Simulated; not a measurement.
Starting geometry of a relaxation: GeCl2(OH)2, start shape: square planar, trans Cl/O, Cl/O.

```xyz
7

Ge    -0.2698    -0.2698     0.0000
O      1.5636    -0.2698     0.0000
H      1.9735    -0.2698     0.8791
O     -0.2698     1.5636     0.0000
H     -0.2698     1.9735    -0.8791
Cl    -2.4580    -0.2698     0.0000
Cl    -0.2698    -2.4580     0.0000
```
Charge 0, spin multiplicity 1.

Level of theory: PBE0/def2-TZVP, restricted.

After 17 energy evaluations the energy has fallen by 64.1 kcal/mol and the intended bonds are there, in a shape that is tetrahedral. The end point (C2): minimum.

Final geometry:
Bond lengths (Å): Ge1–O2 1.742, Ge1–O4 1.742, Ge1–Cl6 2.134, Ge1–Cl7 2.134, O2–H3 0.961, O4–H5 0.961; angles (°): O2–Ge1–O4 105.4, O2–Ge1–Cl6 109.7, O2–Ge1–Cl7 112.3, O4–Ge1–Cl6 112.3, O4–Ge1–Cl7 109.7, Cl6–Ge1–Cl7 107.6, Ge1–O2–H3 112.7, Ge1–O4–H5 112.7.

Bonds are judged by distance (1.2 times the sum of covalent radii, 1.32 for bridging hydrogen, 1.5 where pieces are held stiffly; atoms across a flat four-ring of two O, N, S or halogen bridges, and doubly bridged s-block atoms, are not joined).
